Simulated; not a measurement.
Neutral copernicium, 112 electrons, occupied as [Rn] 5f14 6d10 7s2 (a chosen configuration; the ground configuration is not known). Method: Dirac Kohn-Sham, PBE, spin-unpolarised, spherical densities, finite nucleus; Fermi nuclear charge, rms radius 6.07 fm (estimated from 0.836 A^(1/3) + 0.57 fm); computed with a radial shooting solver on a logarithmic mesh with Libxc functionals.

Radial electron density D(r) = 4 pi r^2 rho(r):

r (bohr),D(r) (e/bohr)
0.0009719,72.05
0.001141,84.05
0.001328,96.60
0.001546,110.2
0.001814,125.3
0.002112,140.1
0.002478,155.8
0.002885,169.9
0.003386,183.3
0.003941,193.6
0.004588,200.8
0.005385,204.1
0.006268,203.0
0.007356,197.5
0.008564,189.3
0.01005,179.7
0.0117,172.4
0.01362,169.8
0.01598,174.4
0.01861,186.0
0.02184,203.1
0.02542,218.5
0.02983,226.8
0.03473,223.1
0.04043,209.6
0.04744,193.7
0.05523,188.4
0.06481,199.5
0.07546,219.2
0.08855,231.1
0.1031,219.8
0.12,190.6
0.1408,164.1
0.1639,162.1
0.1924,176.5
0.224,178.5
0.2628,150.7
0.306,109.8
0.3562,80.96
0.418,73.54
0.4866,75.14
0.5711,69.86
0.6648,56.73
0.7802,41.71
0.9083,30.90
1.057,23.47
1.241,17.70
1.445,13.28
1.695,9.460
1.973,6.545
2.316,4.151
2.696,2.469
3.139,1.321
3.683,0.5970
4.288,0.2430
5.032,0.07904
5.858,0.02220
6.874,0.004535
8.003,0.0007650

D(r) has 5 maxima, at r = 0.00556, 0.0308, 0.0893, 0.212, 0.487 bohr, and minima at 0.0134, 0.0539, 0.154, 0.415 bohr, inside which lie 2.25, 10.52, 30.34, 63.64 electrons.

Run time: the run behind this needed 3.3 s on one thread (processor not recorded).
